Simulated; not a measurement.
Sn+, 49 electrons, occupied as [Kr] 4d10 5s2 6p1 (not the ground configuration). All-electron calculation, scalar-relativistic Kohn-Sham, B86b exchange with PBE correlation, spin-polarised, spherical densities, finite nucleus; open shells are filled with parallel spins first (spin-orbit coupling, left out, can overturn this in heavy ions); Fermi nuclear charge, rms radius 4.6519 fm. Program: a radial shooting solver on a logarithmic mesh with Libxc functionals.

Normalised radial functions P(r) = r R(r), r in bohr:

r           4p up  4p down  4d down
0.002206   0.0040   0.0040   0.0000
0.003565   0.0093   0.0093   0.0001
0.005715   0.0212   0.0212   0.0003
0.009163   0.0474   0.0474   0.0010
0.01469    0.1013   0.1013   0.0038
0.02355    0.1997   0.1997   0.0132
0.03776    0.3409   0.3410   0.0424
0.06053    0.4442   0.4442   0.1211
0.09705    0.2952   0.2952   0.2853
0.1556    -0.2503  -0.2503   0.4949
0.2494    -0.6744  -0.6744   0.4909
0.4031    -0.0169  -0.0169  -0.0625
0.6462     1.0835   1.0836  -0.8382
1.036      1.0064   1.0065  -0.9936
1.661      0.3073   0.3071  -0.5379
2.663      0.0282   0.0281  -0.1387
4.269      0.0004   0.0005  -0.0125
6.844      0.0000   0.0000  -0.0002
10.97      0.0000   0.0000  0.0000
17.59      0.0000   0.0000  0.0000

4p up: eigenvalue -102.52 eV, 2 radial nodes at r = 0.129, 0.406 bohr, <r> = 0.886 bohr, 90 % of the charge inside 1.30 bohr. 4p down: eigenvalue -102.50 eV, 2 radial nodes at r = 0.129, 0.406 bohr, <r> = 0.886 bohr, 90 % of the charge inside 1.30 bohr. 4d down: eigenvalue -38.555 eV, 1 radial node at r = 0.388 bohr, <r> = 1.09 bohr, 90 % of the charge inside 1.70 bohr.

Empty levels of this run are not shown, since the potential may be unsettled where no density lies.

The calculation behind this took 0.45 s of wall time on one thread of Arm Neoverse N1. The host was shared with other jobs.
